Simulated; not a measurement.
Reactions of CH6BFO2Si, SMILES `FCOBO[SiH3]`.

Gas-phase electronic energies from the program, PBE0-D4/def2-TZVP geometries. CCSD(T)/CBS adds triple-zeta CCSD(T) − MP2 to the extrapolated MP2 energy (def2 sets, frozen cores). This one scheme is used for every species. For Ge, Sc outer-core shells are correlated without core-valence functions, which leaves a few kJ/mol of doubt a bond. Scalar relativity is left out up to krypton. Each species was taken in one conformer, which may not be the lowest.

| reaction | CCSD(T)/CBS(def2) (kJ/mol) |
| --- | --- |
| `FCOBO[SiH3]` + H₂ → `BOCF` + silanol | ? |
| `FCOBO[SiH3]` + H₂S → `[SiH3]OBS` + `OCF` | 60 |
| `FCOBO[SiH3]` + `[OH][Sc]([F])[Cl]` → `[F][Sc]([Cl])[O][SiH3]` + `OBOCF` | -24 |
| `FCOBO[SiH3]` + H₂ → `BO[SiH3]` + `OCF` | 118 |
| `FCOBO[SiH3]` → `OCB(F)O[SiH3]` | ? |
| `FCOBO[SiH3]` + `[OH][AlH][SiH3]` → `[SiH3][O][AlH][SiH3]` + `OBOCF` | -21 |
| `FCOBO[SiH3]` + `CCSS` → `CCSS[SiH3]` + `OBOCF` | 27 |
| `FCOBO[SiH3]` + `[OH][Ge][O][SiH3]` → `[SiH3][O][Ge][O][SiH3]` + `OBOCF` | -12 |
| `FCOBO[SiH3]` + NH₃ → `NBOCF` + silanol | 21 |
| `FCOBO[SiH3]` → `OBOCF` + `[SiH2]` | ? |

**Question.** Fill in the missing values. (An estimate is asked.)

**Answer.** The program gave: `FCOBO[SiH3]` + H₂ → `BOCF` + silanol: +121.7 kJ/mol; `FCOBO[SiH3]` → `OCB(F)O[SiH3]`: -69.2 kJ/mol; `FCOBO[SiH3]` → `OBOCF` + `[SiH2]`: +322.2 kJ/mol.

Largest T1 diagnostic: 0.016, for `[OH][Sc]([F])[Cl]`.

Wall-clock times of runs on species here: PBE0-D4/def2-TZVP vibrational analysis (18 runs), 0.15 s to 9.5 min each. They ran on 2 to 4 threads of various AMD EPYC, Arm Neoverse and Intel Xeon processors (where recorded), plus one NVIDIA H100 GPU for 2 of the runs. Some shared hosts and GPUs; development build.
